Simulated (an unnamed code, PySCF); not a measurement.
H₆GeSi, triplet, at the geometry of the source list (a higher spin typed on purpose: for a closed-shell molecule this is an excited state). Base run: PySCF with CASSCF(4,5)/STO-3G.

PySCF was given this input:
```python
from pyscf import gto, scf, mcscf
import numpy

mol = gto.M(
    atom='''
Si   -1.20920000    0.12370000    0.01790000
Ge    1.10930000   -0.11160000   -0.01550000
H    -1.79110000   -0.70670000    1.07280000
H    -1.57980000    1.51780000    0.26520000
H    -1.78100000   -0.28920000   -1.26450000
H     1.61290000   -1.42810000   -0.52970000
H     1.84820000    0.88280000   -0.86240000
H     1.79070000    0.01130000    1.31620000
''',
    basis='sto-3g',
    spin=2,
    verbose=4,
)

mf = scf.ROHF(mol)
mf.kernel()
mc = mcscf.CASSCF(mf, 5, 4)
mc.fix_spin_(ss=2.0)
mc.kernel()
occ = numpy.linalg.eigvalsh(mc.fcisolver.make_rdm1(mc.ci, mc.ncas, mc.nelecas))[::-1]
ss = mc.fcisolver.spin_square(mc.ci, mc.ncas, mc.nelecas)[0]
print('natural occupations', occ.round(4), ' <S^2>', round(ss, 4))
```

Programs used: unnamed code, PySCF; a row that names a program was run with it.

Variants of this job, named by their change:

```
change                                                ΔE vs base (kcal/mol)                      natural occupations  <S^2> of the state
----------------------------------------------------  ---------------------  ---------------------------------------  ------------------
base                                                                  0.000                 1.97 1.00 1.00 0.02 0.00                2.00
active space = 10 electrons, 8 orbitals                              -11.21  2.00 2.00 1.98 1.97 1.00 1.00 0.03 0.03                2.00
solver = newton                                                       0.000                 1.97 1.00 1.00 0.02 0.00                2.00
orbitals = fixed (CASCI)                                                  …                                        …                2.00
active space = 2 electrons, 4 orbitals                                    …                                        …                2.00
active space = 6 electrons, 6 orbitals                                    …                                        …                2.00
conv_tol = 1e-5                                                       0.002                 1.97 1.00 1.00 0.02 0.00                2.00
code = unnamed; correction = SC-NEVPT2, all electrons                 -40.34                                        -                   -
fix_spin_ = off                                                       0.000                 1.97 1.00 1.00 0.02 0.00                2.00
correction = SC-NEVPT2                                               -40.01                 1.97 1.00 1.00 0.02 0.00                2.00
code = unnamed                                                         -0.65                                        -                   -
```

Question: Some entries are withheld; supply them.

Answer: 
- orbitals = fixed (CASCI), ΔE vs base (kcal/mol): 8.70
- orbitals = fixed (CASCI), natural occupations: 2.00 1.00 1.00 0.00 0.00
- active space = 2 electrons, 4 orbitals, ΔE vs base (kcal/mol): 10.27
- active space = 2 electrons, 4 orbitals, natural occupations: 1.00 1.00 0.00 0.00
- active space = 6 electrons, 6 orbitals, ΔE vs base (kcal/mol): -9.75
- active space = 6 electrons, 6 orbitals, natural occupations: 1.98 1.97 1.00 1.00 0.03 0.02

Active orbitals are taken around the Fermi level unless the row says otherwise; CASSCF can end in different local minima, and two programs can end on different orbitals. State-averaged rows give the lowest state.

Open shells are given as the SCF converged; they aren't shown to be the lowest states, and a large step between rows can be another state.
